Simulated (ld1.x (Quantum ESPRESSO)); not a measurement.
## Which change was made? (Th, TM)

```
Element                 : Th (Z = 90)
Generator               : ld1.x (Quantum ESPRESSO) 7.5
Type                    : norm-conserving Troullier–Martins (Kleinman–Bylander form)
Functional              : revPBE
Relativity              : scalar-relativistic
Frozen core             : [Xe] 4f14 5d10 6s2
Valence charge          : 10
Reference configuration : 5f0 6p6 6d3 7s1 7p0
Partial waves           : 6p (bound): rc 2.65 bohr; 6d (bound): rc 4.00 bohr; 5f (bound, empty): rc 1.55 bohr; 7s (bound): rc 2.75 bohr
Local potential         : the s channel
Core correction         : none
```

Cutoffs, loose and tight: the cutoffs (Ry, on a coarse ladder) from which the occupation-weighted sum of valence levels, in a spherical-Bessel basis at the reference potential, stays within 10 and 1 mRy of its value at 400 Ry. They do not see the model core or the augmentation charge, which bear on the density cutoff. Test errors are all-electron minus pseudo excitation energies from the reference, over the configurations 5f0 6p6 6d2 7s2 7p0; 5f0 6p6 6d2 7s1 7p0; 5f0 6p6 6d2 7s0 7p0; 5f0 6p6 6d3 7s0 7p0; 5f0 6p6 6d2 7s0 7p2; 5f0 6p6 6d2 7s0 7p1; 5f1 6p6 6d2 7s0 7p0; variants that change the core or the reference have their own tests. The largest error is taken over the tests solved by every variant that gives reliable tests at all, those not shown here included: 5f0 6p6 6d2 7s0 7p0; 5f0 6p6 6d2 7s0 7p1; 5f0 6p6 6d2 7s0 7p2; 5f0 6p6 6d2 7s1 7p0; 5f0 6p6 6d3 7s0 7p0.

The base gives: outcome: generated; cutoff, loose: 18 Ry; cutoff, tight: 35 Ry; bound ghosts: none; largest test error (meV): -503.

**Question.** After one change the result is: outcome: generated, misses its reference levels by 0.23 eV; bound ghosts: s (extra level of the local part); largest test error (meV): -370. Which change was it?
A. all radii scaled by about 0.79 (s 2.18, p 2.10, d 3.18, f 1.24 bohr)
B. all radii scaled by about 1.28 (s 3.52, p 3.38, d 5.12, f 1.98 bohr)
C. all radii scaled by about 1.15 (s 3.16, p 3.04, d 4.60, f 1.78 bohr)
D. all radii scaled by about 0.93 (s 2.54, p 2.46, d 3.70, f 1.44 bohr)

**Answer.** A. The others give: all radii scaled by about 0.93 (s 2.54, p 2.46, d 3.70, f 1.44 bohr) → outcome: generated; cutoff, loose: 25 Ry; cutoff, tight: 40 Ry; bound ghosts: none; largest test error (meV): -391 | all radii scaled by about 1.28 (s 3.52, p 3.38, d 5.12, f 1.98 bohr) → outcome: generated; cutoff, loose: 10 Ry; cutoff, tight: 15 Ry; bound ghosts: none; largest test error (meV): -708 | all radii scaled by about 1.15 (s 3.16, p 3.04, d 4.60, f 1.78 bohr) → outcome: generated; cutoff, loose: 12 Ry; cutoff, tight: 18 Ry; bound ghosts: none; largest test error (meV): -686.

Timing: 5 timed runs behind this took 2.8 to 3.7 s of wall time each (median 3 s), on one thread (processor not recorded).
